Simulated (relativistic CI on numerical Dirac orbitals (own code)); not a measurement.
Method of calculation: Dirac-Coulomb-Breit CI, orbitals from a KLI potential per configuration, a model potential for QED, unscaled Slater integrals (own radial code, finite nucleus).

The strongest absorption lines from the ground level of an ion, among the configurations computed and to levels below about 862 eV (vacuum wavelength in nm, gf): 2.7623 (0.0014), 3.7578 (3.3), 4.4803 (1.3).

Question: Which ion is it?
A. Db41+
B. Db43+
C. Nh49+
D. Db39+

Answer: A. Db41+ has 64 electrons and the ground level 4f14 5s2 5p2 3P_0; the strongest line goes to 4f14 5s2 5p 5d 3D°_1. The pattern of lines fixes the number of electrons, and along that sequence the line energies rise steadily with the charge (about as its square where n changes within one kind of shell, about linearly where n is kept but much faster in heavy ions where fine structure, which grows about as Z⁴, sets the gap, and irregularly where shells cross), which fixes Z. Configurations outside the model, such as inner-shell arrays, can give stronger lines. At this charge energies of transitions that change n are usually good to better than 1 %, and those within a shell (Δn = 0) to a few per cent.

LS names give the leading component of a level, which can be under half, so a name can repeat, a term be missing and a line seem to break the LS rules.

Time and hardware: the calculation behind this took 1 s of wall time on one thread (processor not recorded).
